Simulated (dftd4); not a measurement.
C3H9GeO3, charge +1, singlet, at a GFN2-xTB geometry (a state made from the parent by changing its charge); D4 for b3lyp (dftd4).

dftd4 was given this input:
```
$ dftd4 mol.xyz --func b3lyp --charge 1 --json dftd4.json --noedisp --grad

# file mol.xyz
16

C     -0.74388521     2.76160370    -0.20125238
O      0.18274321     1.68290971     0.02205866
Ge     0.00490598    -0.00113897    -0.02863769
O      1.33734252    -0.99923524     0.28603754
C      2.73782390    -0.71705205     0.46241149
O     -1.53890434    -0.68031289    -0.18747387
C     -1.99486764    -2.04348597    -0.26459249
H     -0.82514735     2.97071131    -1.26747965
H     -1.72801615     2.55501367     0.21912194
H     -0.29912505     3.61493199     0.31346110
H      2.90681703     0.18938977     1.04354105
H      3.12300314    -1.57872069     1.01017635
H      3.23004283    -0.64146503    -0.50668615
H     -3.04095694    -2.00004349     0.04310337
H     -1.92272908    -2.40415330    -1.29019322
H     -1.44475711    -2.70250376     0.40698270
```

The log (banner, timings and long lists left out):

```
                    ____  _____ _____     ____  _  _
      -------------|  _ \|  ___|_   _|---|  _ \| || |------------
     |             | | | | |_    | | ___ | | | | || |_           |
     |             | |_| |  _|   | ||___|| |_| |__   _|          |
     |             |____/|_|     |_|     |____/   |_|            |
     |             ===================================           |
     |            E. Caldeweyher, S. Ehlert & S. Grimme          |
     |          Mulliken Center for Theoretical Chemistry        |
     |                    University of Bonn                     |
      -----------------------------------------------------------

Rational (Becke-Johnson) damping: b3lyp-D4-ATM
---------------------
  s6         1.0000
  s8         2.0293
  s9         1.0000
  a1         0.4087
  a2         4.5381
 alp        16.0000
--------------------

Dispersion energy:      -1.7436315744358E-02 Eh

Gradient norm:           1.1048305423168E-03 Eh/a0
--------------------------------------------------
     #    Z           dE/dx      dE/dy      dE/dz
--------------------------------------------------
     1    6 C    -3.159E-05  1.936E-04 -1.695E-05
     2    8 O    -5.324E-05  5.599E-04 -1.234E-05
     3   32 Ge    4.248E-06 -9.651E-09 -1.773E-05
     4    8 O     5.021E-04 -2.326E-04  1.003E-04
     5    6 C     1.827E-04 -6.760E-05  2.527E-05
     6    8 O    -4.553E-04 -3.265E-04 -5.152E-05
     7    6 C    -1.490E-04 -1.271E-04 -2.663E-05
     8    1 H    -1.933E-05  1.249E-04 -3.946E-05
     9    1 H    -4.543E-05  1.394E-04  1.328E-05
    10    1 H    -1.777E-05  1.096E-04  1.892E-06
    11    1 H     1.355E-04 -3.169E-05  4.774E-05
    12    1 H     1.006E-04 -3.953E-05  2.522E-05
    13    1 H     1.253E-04 -4.180E-05 -1.135E-05
    14    1 H    -8.675E-05 -6.941E-05 -3.887E-06
    15    1 H    -9.030E-05 -8.548E-05 -4.464E-05
    16    1 H    -1.018E-04 -1.057E-04  1.084E-05
--------------------------------------------------

Virial:
--------------------------------------------------
      component           x          y          z
--------------------------------------------------
          x       7.522E-03  3.618E-05  1.168E-03
          y       3.618E-05  7.704E-03 -2.089E-04
          z       1.168E-03 -2.089E-04  4.859E-04
--------------------------------------------------

[Info] Dispersion results written to 'dftd4.txt'
[Info] JSON dump of results written to 'dftd4.json'
```
